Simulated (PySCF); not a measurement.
## Identify the compound

Molecular formula: C2H11B4N3. Simulated spectra:

1H NMR (500 MHz, computed): δ 5.80 (br s, 2H), 5.21 (br, 2H), 4.79 (br, 1H), 0.86 (s, 6H).

13C{1H} NMR (computed): δ 12.0 (CH3, 2C).

- GIAO PBE0/pcSseg-1 shieldings
- PBE0-D3(BJ)/def2-SVP structure
- program: PySCF
- no solvent, no relativistic terms, single conformer, rapidly exchanging positions averaged

References, each an isolated molecule treated in the same way: 1H and 13C vs TMS.

What is the structure?

Answers


1 carbon signal for 2 carbons: some carbons are equivalent by symmetry or fast rotation. Carbon types of the structure: 2 × CH3, leaving 5 H on heteroatoms. δC 12.0: methyl carbon bonded to B. δH 5.80: hydrogen on a nitrogen bonded to 2 B, in a 6-membered ring; exchangeable; this is the value without hydrogen bonding to other molecules. δH 5.21, 4.79: hydrogen on a boron bonded to 2 N, in a 6-membered ring. δH 0.86: hydrogen on a methyl carbon bonded to B.

These data were computed for SMILES CB(C)N1BNBNB1.

The shifts were computed for this structure.

The OH or NH signal is concentration- and solvent-dependent in practice; the value given is the gas-phase one. Hydrogens on boron are broadened and split by 11B (spin 3/2, 80 %) and 10B (spin 3). A carbon bonded to boron is broadened by the quadrupolar boron nucleus and is often missing from a measured spectrum. Shifts are as computed. Against solution values, carbons near 30 ppm lie about +2 ppm off and those near 130 ppm about +5 ppm. Of 1211 compounds with measured shifts, 218 miss one by over three times the rms of a fit or turn the order of signals round; such compounds aren't used in these exercises. Multiplicities follow the n + 1 count of equivalent neighbours, as no J values were calculated; m marks all less simple cases, F and P coupling included.

Timing: the PBE0/pcSseg-1 NMR shielding run behind this (20 atoms in its input) took 1.9 min of wall time on one thread of Intel Xeon at 2.5 GHz, with a peak memory of 0.92 GiB. The host was shared, so the time is rough.
